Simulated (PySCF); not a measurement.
# 33S shieldings along a series

GIAO PBE0/pcSseg-1 on GFN2-xTB geometries (PySCF 2.14.0 with density-fitted response routines, gas phase, non-relativistic):

| SMILES | IAO charge (e) of S | σ(S) (ppm) |
| --- | --- | --- |
| CC(=O)[SiH2][C@H]([SiH3])S[SiH3] | -0.163 | 660.8 |
| CS[C@@H]([SiH3])[SiH2]C(C)=O | 0.079 | 500.3 |
| O=CC(=O)[SiH2][C@@H]([SiH3])S[SiH3] | -0.180 | 700.5 |
| CC(=O)[SiH2][Si@H]([SiH3])S[SiH3] | -0.424 | 846.8 |
| CC(=O)[Si@@H]1[SiH2]S[C@H]1[SiH3] | -0.189 | 632.7 |
| CC(=O)[SiH2][C@H]1[SiH2][SiH2]S1 | -0.206 | 673.7 |

(1) Fit σ(S) as a line in the IAO charge of S. How well does it hold?

(2) A further member, `O=C([SiH3])[SiH2][C@@H]([SiH3])S[SiH3]`, has x = -0.185. What does the line predict, and what does the calculation give?

Results:

(1) σ = 546.1 − 681.6 x, with x in e; correlation -0.97, rms deviation 23.0 ppm, largest 42.2 ppm at `CC(=O)[Si@@H]1[SiH2]S[C@H]1[SiH3]`. A charge says how many electrons sit at the atom, not how easily they circulate, so such a line holds only within like compounds.

(2) The line gives 672.2 ppm; the calculation 691.2 ppm, a difference of 19.0 ppm, within the usual scatter of the fit.

Timing: 7 timed runs behind this (PBE0/pcSseg-1 NMR shielding; inputs of 18 to 20 atoms) took 47 s to 2 min of wall time each (median 92 s), on one thread of Arm Neoverse N1 or Arm Neoverse V2. The hosts were shared with other jobs.
